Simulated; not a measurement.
Results of a calculation; reference values are marked as such.
All-electron atom: Nb3+ in [Ar] 3d10 4s1 4p6 4d3 (not the ground configuration). Level of theory: Dirac Kohn-Sham, PBE, spin-unpolarised, spherical densities, finite nucleus; open shells fill j = l - 1/2 first; Fermi nuclear charge, rms radius 4.324 fm (a radial shooting solver on a logarithmic mesh with Libxc functionals).

Normalised radial functions P(r) = r R(r) (large component), r in bohr:

```
   r/bohr * 3p3/2, o 3d3/2, + 4s1/2 (the largest magnitude, 1.63, reaches the edge; | marks zero, & curves that meet)
 0.001615                             &+
 0.002468                             &+
 0.003772                             & +
 0.005764                             & +
 0.008737                             o* +
  0.01335                             o * +
   0.0204                             o   &
  0.03117                             |o +   *
  0.04764                             + o        *
  0.07221                         +   |   o          *
   0.1103                       +     |        o   *
   0.1686                           + |*              o
   0.2577           *                 |      +                o
   0.3937  *                          |       +                o
   0.6016          *             +    |                o
    0.912            +          *     |      o
    1.394               +            *|o
    2.129                         +   &
    3.254                             &
    4.972                             &
    7.537                             &
```

3p3/2: eigenvalue -377.35 eV, 1 radial node at r = 0.173 bohr, <r> = 0.449 bohr, 90 % of the charge inside 0.679 bohr. 3d3/2: eigenvalue -233.52 eV, 0 radial nodes, <r> = 0.430 bohr, 90 % of the charge inside 0.690 bohr. 4s1/2: eigenvalue -91.374 eV, 3 radial nodes at r = 0.0458, 0.185, 0.530 bohr, <r> = 1.14 bohr, 90 % of the charge inside 1.65 bohr.

Time and hardware: the calculation behind this took 0.11 s of wall time on one thread (processor not recorded).
